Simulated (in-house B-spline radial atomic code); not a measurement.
Configurations of Np⁸⁺, with energies counted from [Xe] 4f14 5d10 5f1 6s2 6p4. All numbers are computed (Dirac-Hartree-Fock, average of configuration; Fermi nucleus of rms radius 5.74355 fm) with a B-spline radial code for spherical atoms, not measured. Energies include first-order Breit, QED and recoil terms.

Occupations are held fixed; configurations that lie above the ionisation limit could autoionise.

```csv
configuration,E - E(ref) (eV),highest orbital,its <r> (bohr)
[Xe] 4f14 5d10 5f2 6s2 6p3,13.672,5f7/2,1.143
[Xe] 4f14 5d10 6s2 6p4 6f1,55.283,6f7/2,2.659
[Xe] 4f14 5d10 5f1 6s2 6p3 8s1,75.582,8s1/2,3.979
[Xe] 4f14 5d10 6s2 6p4 10s1,88.323,10s1/2,7.886
[Xe] 4f14 5d10 5f1 6s2 6p3 6g1,89.606,6g7/2,4.306
[Xe] 4f14 5d10 6s2 6p4 8g1,93.211,8g7/2,8.672
[Xe] 4f14 5d9 5f1 5g1 6s2 6p4,176.22,5g7/2,2.563
[Xe] 4f14 5d9 5f1 6s2 6p4 7g1,199.07,7g7/2,6.253
[Xe] 4f14 5d9 5f1 6s2 6p4 9g1,208.88,9g7/2,11.34
```

Problem. Order these further configurations by energy, lowest first.
A. [Xe] 4f14 5d10 6s2 6p4 7d1
B. [Xe] 4f14 5d10 5f1 6s2 6p3 9s1
C. [Xe] 4f14 5d10 6s2 6p4 6d1
D. [Xe] 4f14 5d10 6s2 6p4 9s1
E. [Xe] 4f14 5d10 6s2 6p4 10d1

Solution. C (23.586 eV), A (60.714 eV), D (79.552 eV), B (90.424 eV), E (93.188 eV).

Problem. How far above the reference does [Xe] 4f14 5d10 6s2 6p4 8f1 lie?

Solution. 85.415 eV; its least bound orbital is 8f7/2 with <r> = 6.379 bohr.

Problem. How far above the reference does [Xe] 4f14 5d10 5f1 6s2 6p3 6d1 lie?

Solution. 35.664 eV; its least bound orbital is 6d5/2 with <r> = 1.934 bohr.

Problem. How far above the reference does [Xe] 4f14 5d10 6s2 6p4 8d1 lie?

Solution. 77.591 eV; its least bound orbital is 8d5/2 with <r> = 5.165 bohr.

Run times: 19 timed runs behind this took 1.3 to 2.4 s of wall time each (median 1.6 s), on one thread (processor not recorded).
